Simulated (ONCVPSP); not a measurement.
# Plane-wave convergence, ONCV potential for plutonium

```json
{
 "Element": "Pu (Z = 94)",
 "Generator": "ONCVPSP 4.0.1",
 "Type": "optimised norm-conserving Vanderbilt (ONCV)",
 "Functional": "PBEsol",
 "Relativity": "scalar-relativistic",
 "Frozen core": "[Xe] 4f14 5d10",
 "Valence charge": "16",
 "Reference configuration": "5f6 6s2 6p6 7s2",
 "Partial waves": "6s+7s: rc 2.30 bohr, ncon 5, nbas 9, qcut 5.9 1/bohr, 3 projectors, debl 3.4 Ha; 6p: rc 1.65 bohr, ncon 4, nbas 7, qcut 5 1/bohr, 2 projectors, debl 3.6 Ha; d scattering state at 0.04 Ha: rc 2.30 bohr, ncon 4, nbas 8, qcut 4.2 1/bohr, 1 projector; 5f: rc 1.80 bohr, ncon 4, nbas 8, qcut 8.4 1/bohr, 3 projectors, debl 3.4 Ha",
 "Local potential": "polynomial inside 1.35 bohr (lpopt 1, dvloc0 2 Ha)",
 "Core correction": "Teter function, fcfact 5.25, rcfact 1.35"
}
```

In the d channel the program set the typed energies aside and used 0.050 Ha.

**Question.** For each optimised wave give the share of its norm inside rc, the residual kinetic energy above qcut (Ha) and the cutoffs (Ha) for errors of 10, 1, 0.1 and 0.01 mHa per electron.

**Answer.**

```csv
wave,norm inside rc,residual KE,10 mHa,1 mHa,0.1 mHa,0.01 mHa
6s,0.960,6.0e-06,10.1,12.8,15.0,17.3
7s,0.069,2.7e-06,7.7,11.4,14.0,16.4
s projector 3,0.142,2.6e-04,12.2,15.7,22.6,62.9
6p,0.451,3.7e-03,10.6,22.8,47.4,55.5
p projector 2,0.085,7.9e-03,12.0,27.0,69.8,82.7
d projector 1,0.445,1.0e-04,3.8,5.2,8.6,38.5
5f,0.771,1.3e-04,27.4,31.6,36.1,83.4
f projector 2,0.188,1.4e-03,30.5,36.2,94.4,109.5
f projector 3,0.101,6.9e-03,34.2,49.1,86.0,120.6
```

The occupied waves need 32 Ha and 47 Ha for 1 and 0.1 mHa. Note: no bound ghost flagged; GHOST(+) flagged for s at 115.3 eV, p at 181.6 eV. 1 of 4 tests not solved or not reliable.

The ONCVPSP run behind this needed 6.7 s of wall time on one thread (processor not recorded). Launch command: `oncvpsp.x < Pu.dat > Pu.out`.
